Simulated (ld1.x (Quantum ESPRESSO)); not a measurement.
Ce (Z = 58): PAW pseudisation with PBE, scalar-relativistic reference atom.

Input for ld1.x (Quantum ESPRESSO) 7.5:

```
&input
   title='Ce', zed=58., rel=1, dft='PBE', iswitch=3,
   config='[Xe] 4f1 5d1 6s1 6p1',
   nld=4, rlderiv=4.40, eminld=-4.0, emaxld=5.0, deld=0.02
 /
 &inputp
   pseudotype=3, lpaw=.true., tm=.true., lloc=-1, rcloc=2.55,
   nlcc=.false.,
   which_augfun='PSQ', rmatch_augfun_nc=.true.,
   file_pseudopw='Ce.UPF', file_wfcaegen='ae.wfc', file_wfcncgen='nc.wfc', file_beta='beta', file_chi='chi', file_wfcusgen='us.wfc'
 /
8
6S  1  0   1.00   0.00  3.30  4.05  0.0
6S  1  0   0.00   0.50  3.30  4.05  0.0
5P  2  1   6.00   0.00  2.45  2.70  0.0
6P  3  1   1.00   0.00  2.45  2.70  0.0
5D  3  2   1.00   0.00  2.70  3.55  0.0
5D  3  2   0.00   0.80  2.70  3.55  0.0
4F  4  3   1.00   0.00  0.65  0.85  0.0
4F  4  3   0.00   0.35  0.65  0.85  0.0
 &test
   configts(1)='4f1 5p6 5d1 6s1 6p1'
 /
```

Command:

```bash
ld1.x < Ce.in > Ce.out
```

Output (shortened: banner, matrices, multipoles, cross overlaps and the repeated all-electron block are left out):

```
[... start of the log left out ...]
     ------------------------ End of All-electron run ------------------------

     --------------------- Generating PAW atomic setup --------------------

      Generating local potential from pseudized AE potential:
      Matching radius rcloc =   2.5500

      Local pseudo, rcloc= 2.559 Estimated cut-off energy=     3.81 Ry

      Computing core charge for PAW:

       r > 1.16 : true rho core
       r < 1.16 : rho core = a sin(br)/r    a=  11.94  b=   2.26

      Integrated core pseudo-charge :   9.12
      Wfc-us  6S rcutus= 4.013  Estimated cut-off energy=     7.75 Ry
      Wfc-us  6S rcutus= 4.013  Estimated cut-off energy=     4.69 Ry
      Wfc-us  5P rcutus= 2.690  Estimated cut-off energy=    11.79 Ry
      Wfc-us  6P rcutus= 2.690  Estimated cut-off energy=    21.62 Ry
      Wfc-us  5D rcutus= 3.542  Estimated cut-off energy=     9.28 Ry
      Wfc-us  5D rcutus= 3.542  Estimated cut-off energy=    17.07 Ry
      Wfc-us  4F rcutus= 0.852  Estimated cut-off energy=   211.87 Ry
      Wfc-us  4F rcutus= 0.852  Estimated cut-off energy=   214.25 Ry

     Required augmentation: PSQ   radius:    4.050000
      Problem with multipole  6  2:  6  2 l3=  4     -0.0000368

     Q pseudized with Bessel functions
     Expected ecutrho=    1368.9497 due to l1=  3   l2=  3

 %%%%%%%%%%%%%%%%%%%%%%%%%%%%%%%%%%%%%%%%%%%%%%%%%%%%%%%%%%%%%%%%%%%%%%%%%%%%%%
     Error in routine new_paw_hamiltonian (1):
     negative rho
 %%%%%%%%%%%%%%%%%%%%%%%%%%%%%%%%%%%%%%%%%%%%%%%%%%%%%%%%%%%%%%%%%%%%%%%%%%%%%%

     stopping ...
```

The run stopped because the spherical valence density built from the smooth waves and the augmentation charge turned negative at some radius.

The run took about 0.23 s on one core of a shared server CPU.
